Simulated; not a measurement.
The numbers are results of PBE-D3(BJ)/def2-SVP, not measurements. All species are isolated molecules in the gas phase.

Reference species: B7P7H20 rod of 2 cages (neutral, multiplicity 1).

```yaml
vertical ionisation energy (Delta-SCF): 7.89 eV
LUMO: -1.77 eV
dipole_moment: 11.53 D
HOMO: -5.75 eV
```

After one change: the vertical ionisation energy (Delta-SCF) falls by 2.12 eV; the LUMO falls by 1.47 eV; the dipole moment rises by 35.07 D; the HOMO rises by 1.62 eV.

Question: Name the change that produced these shifts. The new species is one of these.
A. B11P11H28 rod of 4 cages
B. B23P23H52 rod of 10 cages
C. B19P19H44 rod of 8 cages
D. B15P15H36 rod of 6 cages

Answer: C, B19P19H44 rod of 8 cages
